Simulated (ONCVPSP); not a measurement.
## Lr: one change to an ONCV potential, before and after

* Element: lawrencium
* Generator: ONCVPSP 4.0.1
* Type: optimised norm-conserving Vanderbilt (ONCV)
* Functional: PBE
* Relativity: scalar-relativistic
* Frozen core: [Xe] 4f14 5d10 6s2
* Valence charge: 23
* Reference configuration: 5f14 6p6 7s2 7p1
* Partial waves: 7s: rc 3.05 bohr, ncon 3, nbas 6, qcut 2.1 1/bohr, 2 projectors, debl 2.6 Ha; 6p+7p: rc 2.65 bohr, ncon 4, nbas 8, qcut 4.9 1/bohr, 2 projectors; d scattering state at 0.32 Ha: rc 3.05 bohr, ncon 4, nbas 7, qcut 3.1 1/bohr, 3 projectors, debl 1.4 Ha; 5f: rc 1.15 bohr, ncon 5, nbas 10, qcut 16.8 1/bohr, 2 projectors, debl 3.6 Ha
* Local potential: polynomial inside 0.80 bohr (lpopt 5, dvloc0 0 Ha)
* Core correction: polynomial model core, fcfact 0.4

In the d channel the program set the typed energies aside and used -0.108, 1.292, 2.692 Ha.

All-electron outer shells of the reference configuration (PBE, scalar-relativistic, ld1.x):

| shell | level (eV) | outermost node (bohr) | outermost maximum (bohr) |
| --- | --- | --- | --- |
| 6s | -73.69 | 0.62 | 1.07 |
| 6p | -32.35 | 0.72 | 1.32 |
| 5f | -14.33 | 0.35 | 0.76 |
| 7s | -6.57 | 1.40 | 2.83 |
| 7p | -1.90 | 1.84 | 4.27 |

Change: s: qcut 1.8; p: qcut 4.1; d: qcut 2.6; f: qcut 14.1.

Cutoffs: the cutoffs (Ha) at which the residual kinetic energy of the hardest occupied pseudo-wave falls to 1 and 0.1 mHa per electron; they do not see the model core or the augmentation charge, which bear on the density cutoff. Errors are all-electron minus pseudo energies relative to the spin-unpolarised reference configuration.

Predict the effect on cutoff, ghosts and configuration errors.

The potential gets softer (97 Ha and 111 Ha → 85 Ha and 95 Ha); both files keep a bound ghost (d, p, s); of the 3 tests that both files solve, the error grows in 2 and shrinks in 0 by more than 15 % and 0.3 meV (median size 10.4 → 15.3 meV).

| quantity | base | changed |
| --- | --- | --- |
| cutoff, loose | 97 Ha | 85 Ha |
| cutoff, tight | 111 Ha | 95 Ha |
| loose cutoff by channel | s 3.0 Ha, p 7.8 Ha, f 97 Ha | s 6.5 Ha, p 6.9 Ha, f 85 Ha |
| bound ghosts | s, p, d | s, p, d |
| GHOST(+) flags under 300 eV | s at 82.8 eV | s at 84.0 eV |
| tests with a reliable result | 3 of 4 | 3 of 4 |
| error for 5f14 6p6 7s2 7p0, meV [ΔE 3.86 eV] | -2.7 | -2.7 |
| error for 5f14 6p6 7s1 7p0, meV [ΔE 18.68 eV] | -13 | -15 |
| error for 5f14 6p6 6d1 7s1 7p1, meV [ΔE 3.67 eV] | +10 | +23 |
| s: phases at 3.09 bohr within 0.05 rad from the reference energy up to (Ha; the scan ends near 5) | n/a | n/a |
| p: phases at 2.69 bohr within 0.05 rad from the reference energy up to (Ha; the scan ends near 5) | 3.2 | 3.4 |
| d: phases at 3.09 bohr within 0.05 rad from the reference energy up to (Ha; the scan ends near 5) | 4.1 | 4.1 |
| f: phases at 1.17 bohr within 0.05 rad from the reference energy up to (Ha; the scan ends near 5) | to the end of the scan | to the end of the scan |
| rms error of d²Exc/dni dnj with the model core, mHa | 1.02 | 0.96 |

 A true bound ghost makes a file unfit for plane-wave use even where its test errors are small: the radial tests pick states by their node count and pass the ghost by.

Timing: two timed runs behind this needed 5.9 s of wall time each, on one thread (processor not recorded).
